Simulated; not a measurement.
```yaml
crystal:
  periodic: [false, false, false]
  atoms:
    - {symbol: F, position_ang: [-1.304440, -2.018147, 0.541486]}
    - {symbol: C, position_ang: [-1.094229, -0.480676, 0.564174]}
    - {symbol: C, position_ang: [0.039122, -0.039178, -0.573324]}
    - {symbol: C, position_ang: [1.282902, 0.669539, -0.195994]}
    - {symbol: Br, position_ang: [2.727466, 1.300650, -1.584177]}
    - {symbol: H, position_ang: [-2.180531, 0.034840, 0.321860]}
    - {symbol: H, position_ang: [-0.742869, -0.159282, 1.692509]}
    - {symbol: H, position_ang: [-0.198197, -0.312160, -1.733655]}
    - {symbol: H, position_ang: [1.569896, 0.952667, 0.947969]}
basis:
  gaussian: {orbitals: aug-pcseg-2}
magnetization: {spin_polarized: true, initial_magnetization: 1}
hamiltonian: {xc: {name: wB97M-V}}
scf: {lower_state_search: off}
```

```sh
$ dft run in.yaml --threads 4 --pin off --events-out ev --progress --plain --max-ram 10444MiB
```

Shortened log:

```
Error: a molecule whose nuclei and cores have a total charge of 66 cannot have a net charge of 0 together with 1 unpaired electrons
```

**Question.** Something in this input is off. What?

**Answer.** The number of unpaired electrons doesn't fit the electron count. The program refused the input.
